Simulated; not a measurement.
Reaction (redistribution): `[CH3][Ge][O][SiH3]` + `N[Si]1(F)CCO1` → `[NH2][Ge][O][SiH3]` + `C[Si]1(F)CCO1`

Program: an electronic-structure code. Geometries: PBE0-D4/def2-TZVP. ΔE: electronic, gas phase. CCSD(T)/CBS adds triple-zeta CCSD(T) − MP2 to the extrapolated MP2 energy (def2 sets, frozen cores). DFT in def2-TZVPP. B3LYP here is the variant with VWN-RPA as its local correlation; programs differ in this. For Ge outer-core shells are correlated without core-valence functions, which leaves a few kJ/mol of doubt a bond. Scalar relativity is left out up to krypton. Each species was taken in one conformer, which may not be the lowest.

(1) Is it downhill or uphill in electronic energy at CCSD(T)/CBS, and by how much? (An estimate is asked.)

(2) What do these levels give: r2SCAN-D4, B3LYP-D4, ωB97X-V, ωB97M-V, r2SCAN, PBE0, MP2/def2-TZVPP, CCSD/def2-TZVPP, CCSD(T)/def2-TZVPP, MP2/def2-QZVPP, SCS-MP2/def2-QZVPP, CCSD/CBS(def2)? (Estimate.)

Largest T1 diagnostic among the species: 0.014.

Answers

(1) The calculation gave: Downhill: ΔE = -0.22 eV.

(2) The calculation gave: r2SCAN-D4 -0.28, B3LYP-D4 -0.25, ωB97X-V -0.26, ωB97M-V -0.24, r2SCAN -0.28, PBE0 -0.25, MP2/def2-TZVPP -0.24, CCSD/def2-TZVPP -0.20, CCSD(T)/def2-TZVPP -0.22, MP2/def2-QZVPP -0.24, SCS-MP2/def2-QZVPP -0.23, CCSD/CBS(def2) -0.20 eV.

From PBE to PBE0 (25 % exact exchange), in def2-TZVPP and without D4, ΔE moves by +0.04 eV. In def2-TZVPP, CCSD(T) changes the Hartree–Fock value by −0.05 eV (the triples alone add −0.02 eV) and MP2 changes it by −0.07 eV.

Wall times of runs on species here (9 to 13 atoms): PBE0-D4/def2-TZVPP single point (4 runs), 1.9 to 6.5 s each on 2 to 4 threads, plus one NVIDIA H100 GPU for one of the runs; PBE0-D4/def2-TZVP vibrational analysis (2 runs), 77 s to 7.9 min each on 2 to 4 threads. They ran on AMD EPYC 7R13 or Arm Neoverse V2 (where recorded). Some hosts and some GPUs were shared with other jobs. The program was a development build.
